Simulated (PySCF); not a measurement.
Isomers of C4H9ClOSi2, mass 163.988 u with the commonest isotopes. Computed with wB97X-D/def2-SVPD in PySCF (dipole) on a GFN2-xTB geometry, gas phase. One conformer each, none proved a minimum here; rigid rotors.

Problem. Order these by rotational constant C, largest first.
A. `C=C1C[Si@](C)(Cl)O[SiH2]1`
B. `[CH2:1]=[C:2]1[SiH2:3][O:4][Si@@:5]1([CH3:6])[CH2:7][Cl:8]` with O4–Si5–C7–Cl8 178°
C. `[CH2:1]=[CH:2][Si@H:3]([Cl:4])[C:5](=[CH2:6])[O:7][SiH3:8]` with C1–C2–Si3–Cl4 -173°, C2–Si3–C5–C6 119°, Si3–C5–O7–Si8 176°
D. `[CH2:1]=[C:2]1[CH2:3][SiH2:4][O:5][Si@:6]1([CH3:7])[Cl:8]` with C1–C2–C3–Si4 158°, C2–C3–Si4–O5 15°, C3–Si4–O5–Si6 -5°, Si4–O5–Si6–C7 -126°
E. `[CH2:1]=[C:2]1[SiH2:3][O:4][Si@@:5]1([Cl:6])[CH2:7][CH3:8]` with O4–Si5–C7–C8 -177°

Solution. D (872.3 MHz), E (833.0 MHz), A (800.1 MHz), B (697.3 MHz), C (537.3 MHz).

Problem. Order these by out-of-plane moment Σ m c² = (Ia + Ib − Ic)/2, smallest first.
A. `[CH2:1]=[C:2]1[SiH2:3][O:4][CH2:5][Si@:6]1([CH3:7])[Cl:8]` with C1–C2–Si3–O4 175°, C2–Si3–O4–C5 12°, Si3–O4–C5–Si6 -14°, O4–C5–Si6–C7 -113°
B. `[CH2:1]=[C:2]1[SiH2:3][O:4][Si@@:5]1([CH3:6])[CH2:7][Cl:8]` with O4–Si5–C7–Cl8 178°
C. `[CH2:1]=[CH:2][Si@H:3]([Cl:4])[C:5](=[CH2:6])[O:7][SiH3:8]` with C1–C2–Si3–Cl4 -173°, C2–Si3–C5–C6 119°, Si3–C5–O7–Si8 176°
D. `[CH2:1]=[C:2]1[SiH2:3][O:4][Si@@:5]1([Cl:6])[CH2:7][CH3:8]` with O4–Si5–C7–C8 -177°
E. `C=C1C[Si@](C)(Cl)O[SiH2]1`
F. `[CH2:1]=[C:2]1[CH2:3][SiH2:4][O:5][Si@:6]1([CH3:7])[Cl:8]` with C1–C2–C3–Si4 158°, C2–C3–Si4–O5 15°, C3–Si4–O5–Si6 -5°, Si4–O5–Si6–C7 -126°

Solution. C (25.99 u·Å²), B (99.49 u·Å²), A (120.31 u·Å²), E (123.20 u·Å²), F (125.05 u·Å²), D (134.13 u·Å²).

Problem. Order these by radius of gyration √(Σ m r²/M), largest first.
A. `[CH2:1]=[C:2]1[SiH2:3][O:4][Si@@:5]1([CH3:6])[CH2:7][Cl:8]` with O4–Si5–C7–Cl8 178°
B. `[CH2:1]=[CH:2][Si@H:3]([Cl:4])[C:5](=[CH2:6])[O:7][SiH3:8]` with C1–C2–Si3–Cl4 -173°, C2–Si3–C5–C6 119°, Si3–C5–O7–Si8 176°
C. `[CH2:1]=[C:2]1[CH2:3][SiH2:4][O:5][Si@:6]1([CH3:7])[Cl:8]` with C1–C2–C3–Si4 158°, C2–C3–Si4–O5 15°, C3–Si4–O5–Si6 -5°, Si4–O5–Si6–C7 -126°
D. `C[Si@@]1(CC([SiH2]O1)=C)Cl`

Solution. B (2.428 Å), A (2.242 Å), D (2.146 Å), C (2.073 Å).

```json
{"SMILES": "C=C1C[Si@](C)(Cl)O[SiH2]1", "point group": "C1", "Ia (u·Å²)": "270.17", "Ib (u·Å²)": "607.90", "Ic (u·Å²)": "631.66", "κ": "-0.94", "μa (D)": "1.32", "μb (D)": "0.51", "μc (D)": "1.82"}
{"SMILES": "C=C1[SiH2]O[Si@@]1(Cl)CC", "point group": "C1", "Ia (u·Å²)": "325.48", "Ib (u·Å²)": "549.52", "Ic (u·Å²)": "606.73", "κ": "-0.76", "μa (D)": "0.43", "μb (D)": "2.35", "μc (D)": "0.59"}
{"SMILES": "C=C1[SiH2]O[Si@@]1(C)CCl", "point group": "C1", "Ia (u·Å²)": "266.92", "Ib (u·Å²)": "656.85", "Ic (u·Å²)": "724.80", "κ": "-0.88", "μa (D)": "1.06", "μb (D)": "0.53", "μc (D)": "0.33"}
{"SMILES": "C=C1[SiH2]OC[Si@]1(C)Cl", "point group": "C1", "Ia (u·Å²)": "305.95", "Ib (u·Å²)": "554.96", "Ic (u·Å²)": "620.29", "κ": "-0.77", "μa (D)": "0.16", "μb (D)": "1.04", "μc (D)": "1.47"}
{"SMILES": "C=C[Si@H](Cl)C(=C)O[SiH3]", "point group": "C1", "Ia (u·Å²)": "285.27", "Ib (u·Å²)": "707.35", "Ic (u·Å²)": "940.64", "κ": "-0.71", "μa (D)": "1.71", "μb (D)": "0.67", "μc (D)": "0.34"}
{"SMILES": "C=C1C[SiH2]O[Si@]1(C)Cl", "point group": "C1", "Ia (u·Å²)": "332.00", "Ib (u·Å²)": "497.47", "Ic (u·Å²)": "579.37", "κ": "-0.56", "μa (D)": "1.43", "μb (D)": "1.63", "μc (D)": "0.70"}
```

Timing: 6 timed runs behind this (TDDFT wB97X-D/def2-SVPD; inputs of 17 atoms) took 73 s to 2.9 min of wall time each (median 82 s), on one thread of various Arm Neoverse and Intel Xeon processors. The hosts were shared with other jobs, which can slow a run.
